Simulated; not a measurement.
Species: Hs88+. Configuration: [Ar] 3d2.

Calculated with a radial shooting solver on a logarithmic mesh with Libxc functionals: scalar-relativistic Kohn-Sham, BLYP, spin-polarised, spherical densities, finite nucleus; open shells are filled with parallel spins first (spin-orbit coupling, left out, can overturn this in heavy ions); Fermi nuclear charge, rms radius 5.97 fm (estimated from 0.836 A^(1/3) + 0.57 fm).

Energy parts (eV):
| part | energy |
|---|---|
| total | -878751.34 |
| kinetic | 1197180.32 |
| electron-nucleus | -2143459.99 |
| Hartree | 76324.68 |
| exchange-correlation | -8796.36 |

Orbitals (lengths in bohr, moments of r in powers of bohr):
1s up: occ. 1; eigenvalue (eV) -182426.7; <r^4> 7.833e-08
1s down: occ. 1; eigenvalue (eV) -182426.5; <r^4> 7.833e-08
2s up: occ. 1; eigenvalue (eV) -42925.20; <r^4> 9.532e-06
2s down: occ. 1; eigenvalue (eV) -42910.60; <r^4> 9.520e-06
2p up: occ. 3; eigenvalue (eV) -34933.25; <r^4> 0.00001060
2p down: occ. 3; eigenvalue (eV) -34919.18; <r^4> 0.00001058
3s up: occ. 1; eigenvalue (eV) -16528.71; <r^4> 0.0002879
3s down: occ. 1; eigenvalue (eV) -16505.73; <r^4> 0.0002885
3p up: occ. 3; eigenvalue (eV) -14287.87; <r^4> 0.0003753
3p down: occ. 3; eigenvalue (eV) -14266.70; <r^4> 0.0003762
3d up: occ. 2; eigenvalue (eV) -13027.84; <r^4> 0.0002708
3d down: occ. 0; eigenvalue (eV) -13001.55; <r^4> 0.0002719

The highest occupied level is 3d up at -13027.8 eV. The spin density at the nucleus is -536 e/bohr^3 (1s -71, 2s -1439, 3s 974).

Cost: the calculation behind this needed 0.1 s (wall time) on one thread (processor not recorded).
